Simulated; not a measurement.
Values are calculated unless marked as measured or tabulated.
Problem. The bohrium ion Bh2+, 105 electrons, occupied as [Rn] 5f14 6d4 7s1 (the NIST ground configuration). Level of theory: non-relativistic Kohn-Sham, PBEsol, spin-polarised, spherical densities, point nucleus; open shells are filled with parallel spins first (spin-orbit coupling, left out, can overturn this in heavy ions); relativity is left out, which matters for an element this heavy (a radial shooting solver on a logarithmic mesh with Libxc functionals). Some entries of the table are withheld. Estimate them.

| orbital | occ. | eigenvalue (eV) | <1/r> (bohr^-1) |
|---|---|---|---|
| 1s up | 1 | -137457.6 | 106.4 |
| 1s down | 1 | -137457.6 | 106.4 |
| 2s up | 1 | -24599.57 | 25.40 |
| 2s down | 1 | -24599.43 | 25.40 |
| 2p up | 3 | -23922.69 | 25.46 |
| 2p down | 3 | -23922.57 | 25.46 |
| 3s up | 1 | -6530.390 | 10.14 |
| 3s down | 1 | -6530.331 | 10.14 |
| 3p up | 3 | -6187.513 | 10.11 |
| 3p down | 3 | -6187.457 | 10.11 |
| 3d up | 5 | -5545.966 | 10.08 |
| 3d down | 5 | -5545.879 | 10.08 |
| 4s up | 1 | -1798.771 | 4.731 |
| 4s down | 1 | -1798.679 | 4.731 |
| 4p up | 3 | -1631.946 | 4.664 |
| 4p down | 3 | -1631.848 | 4.665 |
| 4d up | 5 | -1318.464 | 4.537 |
| 4d down | 5 | -1318.348 | 4.537 |
| 4f up | 7 | -877.4877 | 4.350 |
| 4f down | 7 | -877.3787 | 4.350 |
| 5s up | 1 | -428.9699 | 2.302 |
| 5s down | 1 | -428.7631 | 2.302 |
| 5p up | 3 | -357.9325 | 2.218 |
| 5p down | 3 | -357.7250 | 2.217 |
| 5d up | 5 | -229.8342 | 2.032 |
| 5d down | 5 | -229.6016 | 2.033 |
| 6s up | 1 | -78.8106 | 0.9968 |
| 6s down | 1 | -76.8483 | 1.007 |
| 5f up | 7 | (1) | 1.645 |
| 5f down | 7 | (2) | 1.652 |
| 6p up | 3 | -57.2887 | 0.9002 |
| 6p down | 3 | -54.9868 | 0.9113 |
| 6d up | 4 | -25.1477 | (3) |
| 6d down | 0 | -22.2227 | (4) |
| 7s up | 1 | -18.4935 | 0.4066 |

Solution. 
(1) 5f up eigenvalue (eV): -70.4994
(2) 5f down eigenvalue (eV): -70.0337
(3) 6d up <1/r> (bohr^-1): 0.6702
(4) 6d down <1/r> (bohr^-1): 0.6769

Timing: the calculation behind this needed 0.21 s of wall time on one thread (processor not recorded).
